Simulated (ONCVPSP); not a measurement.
# Building the ONCV potential for B (Z = 5) (PBE, scalar-relativistic).

Input for ONCVPSP 4.0.1:

```
# ATOM AND REFERENCE CONFIGURATION
# atsym  z   nc   nv     iexc    psfile
  B 5.00    1    1        4      upf
#
#   n    l    f
    1    0    2.00
    2    0    1.50
#
# PSEUDOPOTENTIAL AND OPTIMIZATION
# lmax
    1
#
#   l,   rc,      ep,       ncon, nbas, qcut
    0    0.40    0.00    4    7   18.50
    1    0.40    0.02    4    7   21.70
#
# LOCAL POTENTIAL
# lloc, lpopt,  rc(5),   dvloc0
    4    4    0.30    2.00
#
# VANDERBILT-KLEINMAN-BYLANDER PROJECTORs
# l, nproj, debl
    0    1    3.50
    1    2    4.00
#
# MODEL CORE CHARGE
# icmod, fcfact, rcfact
    0    0.00    0.00
#
# LOG DERIVATIVE ANALYSIS
# epsh1, epsh2, depsh
   -2.00    5.00    0.02
#
# OUTPUT GRID
# rlmax, drl
    6.00    0.01
#
# TEST CONFIGURATIONS
# ncnf
    4
# nvcnf
#   n    l    f
    2
    2    0    2.00
    2    1    1.00
#
    1
    2    0    2.00
#
    1
    2    0    1.00
#
    2
    2    0    1.00
    2    1    1.00
#
```

Command:

```bash
oncvpsp.x < B.dat > B.out
```

Resulting log (shortened: citation, most of the input echo, consistency checks and plot data are left out):

```
[... start of the log left out ...]

 for l=   1

    Fraction of norm inside rc  0.005460
    Optimizing pswf for qcut=  21.70 a_B^-1,  ecut= 235.40 Ha
    Residual kinetic energy error=  3.04D-06 Ha

    Energy error per electron        Cutoff
         Ha          eV             Ha
         0.01000     0.27211       21.93
         0.00100     0.02721       62.04
         0.00010     0.00272      125.13
         0.00001     0.00027      198.13

Calculating optimized projector #   2

 for l=   1

    Fraction of norm inside rc  0.011210
    Optimizing pswf for qcut=  21.70 a_B^-1,  ecut= 235.40 Ha
    Residual kinetic energy error=  7.04D-06 Ha

    Energy error per electron        Cutoff
         Ha          eV             Ha
         0.01000     0.27211       37.23
         0.00100     0.02721       90.01
         0.00010     0.00272      158.67
         0.00001     0.00027      226.09

Construct Vanderbilt / Kleinmman-Bylander projectors

B matrix Hermiticity error, ll=   1
   1   2    1.8624E-05

  Orthonormal projector coefficients -8.7454E+01 -5.0684E+00
oncvpsp: lschvkbb ERROR   1   0 100
```

The run stopped because the bound-state solver with the separable projectors failed.

The run took about 1.2 s on one core of a shared server CPU.
